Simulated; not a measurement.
Consider the redistribution: `[CH3][GeH]([F])[GeH3]` + `OC#[C][GeH3]` → `[CH3][GeH]([OH])[F]` + `[GeH3][C]#[C][GeH3]`.

Calculated with an electronic-structure code (gas phase, PBE0-D4/def2-TZVP geometries, no zero-point term in ΔE). CCSD(T)/CBS is the MP2 limit (def2-TZVPP, def2-QZVPP) plus CCSD(T) − MP2 in def2-TZVPP, frozen cores. DFT in def2-TZVPP. For Ge outer-core shells are correlated without core-valence functions, which leaves a few kJ/mol of doubt a bond. Scalar relativity is left out up to krypton. One conformer a species, not always the lowest.

```csv
level,ΔE (eV)
ωB97M-V,-1.29
r2SCAN,-1.21
CCSD/def2-TZVPP,-1.45
MP2/def2-QZVPP,-1.53
```

Problem. What does CCSD(T)/CBS give? (Best estimate.)

Solution. The calculation gave: -1.43 eV. The listed levels differ from it by 0.14, 0.22, -0.02, -0.10 eV.

Largest T1 diagnostic among the species: 0.013.

From PBE to PBE0 (25 % exact exchange), in def2-TZVPP and without D4, ΔE moves by −0.08 eV.

CCSD(T)/CBS has its own doubt, a few kJ/mol and more with outer-core shells, so smaller differences from it don't rank the levels.

Wall times of runs on species here (8 to 11 atoms): PBE0-D4/def2-TZVPP single point (4 runs), 2.2 to 6 s each; PBE0-D4/def2-TZVP vibrational analysis (3 runs), 86 s to 2.3 min each. They ran on 2 to 4 threads of various AMD EPYC and Arm Neoverse processors. The hosts were shared with other jobs. The program was a development build.
